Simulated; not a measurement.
Reactions of `C[SiH2][Zn][NH2]`.

Calculated with an electronic-structure code (gas phase, PBE0-D4/def2-TZVP geometries, no zero-point term in ΔE). CCSD(T)/CBS is the MP2 limit (def2-TZVPP, def2-QZVPP) plus CCSD(T) − MP2 in def2-TZVPP, frozen cores. This one scheme is used for every species. DFT in def2-TZVPP. def2 core potentials past Kr. For Br, Te outer-core shells are correlated without core-valence functions, which leaves a few kJ/mol of doubt a bond. Scalar relativity is left out up to krypton. One conformer a species, not always the lowest.

```csv
reaction,PBE-D4 (kJ/mol),CCSD(T)/CBS(def2) (kJ/mol)
`C[SiH2][Zn][NH2]` + `F[SiH](F)F` → `C[SiH2][Si](F)(F)F` + `[NH2][ZnH]`,21,32
`C[SiH2][Zn][NH2]` + `CCS` → `CCS[SiH2]C` + `[NH2][ZnH]`,-32,-38
`C[SiH2][Zn][NH2]` + `OB(O)[TeH]` → `C[SiH2][Te]B(O)O` + `[NH2][ZnH]`,-42,-51
`C[SiH2][Zn][NH2]` + H₂S → `[NH2][Zn][SH]` + `C[SiH3]`,-61,-76
`C[SiH2][Zn][NH2]` + HCl → `C[SiH2]Cl` + `[NH2][ZnH]`,-69,-79
`C[SiH2][Zn][NH2]` + `N[PH][AlH2]` → `C[SiH2]N[PH][AlH2]` + `[NH2][ZnH]`,-23,-36
`C[SiH2][Zn][NH2]` + `[F][AlH2]` → `[NH2][Zn][AlH][F]` + `C[SiH3]`,-16,-15
`C[SiH2][Zn][NH2]` + `[SiH3]Br` → `C[SiH2][SiH2]Br` + `[NH2][ZnH]`,13,19
```

Largest T1 diagnostic: 0.016, for `[NH2][ZnH]`.

Wall-clock times of runs on species here: PBE0-D4/def2-TZVP vibrational analysis (16 runs), 1.5 s to 4.9 min each. They ran on 2 to 4 threads of various Arm Neoverse and Intel Xeon processors (where recorded). Some shared hosts; development build.
